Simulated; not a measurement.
Lr, 103 electrons, occupied as [Rn] 5f14 7s2 7p1.

Method: scalar-relativistic Kohn-Sham, LDA (Slater exchange, VWN5 correlation), spin-polarised, spherical densities, finite nucleus; open shells are filled with parallel spins first (spin-orbit coupling, left out, can overturn this in heavy ions); Fermi nuclear charge, rms radius 5.95 fm (estimated from 0.836 A^(1/3) + 0.57 fm); hard spherical wall at 8 bohr; computed with a radial shooting solver on a logarithmic mesh with Libxc functionals.

Energy parts (eV):
| part | energy |
|---|---|
| total | -1019724.84 |
| kinetic | 1267069.67 |
| electron-nucleus | -2644528.60 |
| Hartree | 373092.27 |
| exchange-correlation | -15358.17 |

Orbitals (lengths in bohr, moments of r in powers of bohr):
orbital	occ.	eigenvalue (eV)	<r>	<r^2>
1s up	1	-153639.4	0.01143	0.0001871
1s down	1	-153639.4	0.01143	0.0001871
2s up	1	-30064.85	0.04793	0.002751
2s down	1	-30064.85	0.04793	0.002751
2p up	3	-23826.87	0.04634	0.002642
2p down	3	-23826.86	0.04634	0.002642
3s up	1	-7855.152	0.1242	0.01770
3s down	1	-7855.150	0.1242	0.01770
3p up	3	-6166.308	0.1312	0.02001
3p down	3	-6166.306	0.1312	0.02001
3d up	5	-4949.398	0.1202	0.01686
3d down	5	-4949.397	0.1202	0.01686
4s up	1	-2127.304	0.2660	0.07986
4s down	1	-2127.301	0.2660	0.07986
4p up	3	-1578.355	0.2919	0.09671
4p down	3	-1578.352	0.2919	0.09671
4d up	5	-1114.881	0.3014	0.1043
4d down	5	-1114.877	0.3014	0.1043
4f up	7	-654.9546	0.2898	0.09727
4f down	7	-654.9513	0.2898	0.09727
5s up	1	-499.4148	0.5349	0.3200
5s down	1	-499.4091	0.5349	0.3200
5p up	3	-321.0014	0.6101	0.4179
5p down	3	-320.9958	0.6101	0.4179
5d up	5	-159.7283	0.7019	0.5596
5d down	5	-159.7203	0.7019	0.5595
5f up	7	-13.5977	0.9917	1.202
5f down	7	-13.5775	0.9909	1.199
6s up	1	-72.6494	1.172	1.537
6s down	1	-72.6225	1.172	1.536
6p up	3	-31.7543	1.505	2.559
6p down	3	-31.7146	1.504	2.553
6d up	0	-2.5401	2.794	9.229
6d down	0	-2.2682	2.737	8.858
6f up	0	5.8978	5.000	26.39
6f down	0	6.4033	5.019	26.59
7s up	1	-6.2396	3.280	12.03
7s down	1	-5.8387	3.248	11.81
7p up	1	-1.0924	4.261	19.74
7p down	0	-0.5699	4.259	19.75

The highest occupied level is 7p up at -1.092 eV. The configuration is held as typed, so some empty levels lie below it. The pressure on the wall is 0.760 GPa.

Run time: the run behind this needed 0.35 s (wall time) on one thread (processor not recorded).
